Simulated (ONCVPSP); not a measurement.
# What the settings do to the ONCV potential of americium

Base potential:

ONCVPSP 4.0.1 input, shortened (lines: element, Z, core and valence counts, functional; n l f; lmax; l rc ep ncon nbas qcut; lloc lpopt rc5 dvloc0; l nproj debl; icmod fcfact rcfact), PBE, scalar-relativistic:

```
  Am 95.00   13    5        4      upf
    1    0    2.00
    2    0    2.00
    2    1    6.00
    3    0    2.00
    3    1    6.00
    3    2   10.00
    4    0    2.00
    4    1    6.00
    4    2   10.00
    4    3   14.00
    5    0    2.00
    5    1    6.00
    5    2   10.00
    5    3    6.00
    6    0    2.00
    6    1    6.00
    6    2    1.00
    7    0    2.00
    3
    0    2.60    0.00    5    8    4.50
    1    2.85    0.00    4    6    3.70
    2    3.20    0.00    3    8    4.90
    3    1.20    0.00    4    8    8.80
    4    5    0.85    0.00
    0    2    3.30
    1    1    2.10
    2    1    2.30
    3    2    1.60
    0    0.00    0.00
```

Cutoffs, loose and tight: the cutoffs (Ha) at which the residual kinetic energy of the hardest occupied pseudo-wave falls to 1 and 0.1 mHa per electron. They do not see the model core or the augmentation charge, which bear on the density cutoff. Test errors are all-electron minus pseudo excitation energies from the reference, over the configurations 5f7 6s2 6p6 6d0 7s2; 5f7 6s2 6p6 6d0 7s1; 5f7 6s2 6p6 6d0 7s0; 5f7 6s2 6p6 6d0.5 7s1.5. A dash means not determined; rows that change the core or the reference have their own tests.

A true bound ghost makes a file unfit for plane-wave use even where its test errors are small: the radial tests pick states by their node count and pass the ghost by.

```tsv
change	outcome	cutoff, loose	cutoff, tight	bound ghosts	GHOST(+) flags above zero	largest test error (meV)
base	generated	172 Ha	197 Ha	s, p, d	s, f	+18
local potential polynomial inside 0.85 bohr (lpopt 5, dvloc0 2.5 Ha)	generated	172 Ha	197 Ha	s, p, d	s, f	+13
s: nproj 3	generated	172 Ha	197 Ha	s, p, d	s, f	+17
local potential polynomial inside 1.05 bohr (lpopt 5, dvloc0 0 Ha)	generated	172 Ha	197 Ha	s, p, d	none	-27
core [Xe] 4f14 5d10 5f7, valence charge 10; reference 6s2 6p6; waves now 6s: rc 1.90 bohr, ncon 3, nbas 8, qcut 8.2 1/bohr, 3 projectors, debl 2.6 Ha; 6p: rc 2.05 bohr, ncon 4, nbas 7, qcut 6.3 1/bohr, 3 projectors, debl 2.9 Ha; d scattering state at 0.03 Ha: rc 1.80 bohr, ncon 4, nbas 8, qcut 5.3 1/bohr, 1 projector; f scattering state at 0.17 Ha: rc 1.95 bohr, ncon 4, nbas 7, qcut 5.1 1/bohr, 2 projectors, debl 1.7 Ha; local potential polynomial inside 1.75 bohr (lpopt 5, dvloc0 0 Ha)	failed: ERROR pspot: first pseudo wave function has node, program will stop	–	–	–	–	–
functional LDA (Perdew-Zunger)	generated	172 Ha	197 Ha	s, p, d	s, f	+13
d: ncon 4, nbas 9	generated	172 Ha	197 Ha	s, p, d	s, f	+19
s: qcut 3	generated	172 Ha	197 Ha	s, p, d	s, f	+33
s: qcut 5.5; p: qcut 4.5; d: qcut 5.9; f: qcut 10.7	generated	57 Ha	164 Ha	s, p, d	s, f	+6.3
d: rc 4.06	generated	172 Ha	197 Ha	s, p, d	s, f	-11
all radii scaled by about 0.76 (s 1.96, p 2.16, d 2.42, f 0.90 bohr); local potential polynomial inside 0.64 bohr (lpopt 5, dvloc0 0 Ha)	failed: ERROR pspot: first pseudo wave function has node, program will stop	–	–	–	–	–
reference 5f7 6s2 6p6 7s1.75 7p0.25; waves 6p+7p: rc 2.85 bohr, ncon 4, nbas 6, qcut 3.7 1/bohr, 2 projectors; d scattering state at 0.15 Ha: rc 3.20 bohr, ncon 3, nbas 8, qcut 4.9 1/bohr, 1 projector	failed: test_data: must have ncon+3 <= nbas <= ncon+5, l= 1	–	–	–	–	–
```

What comes out with this change to the base: d: rc 4.76?

outcome: generated; cutoff, loose: 172 Ha; cutoff, tight: 197 Ha; bound ghosts: s, p, d; GHOST(+) flags above zero: s, f; largest test error (meV): -48.

Timing: 11 of the runs behind this (ONCVPSP; 2 unconverged or failed) lasted 0.37 to 6.7 s of wall time each (median 6.2 s), on one thread (processor not recorded).
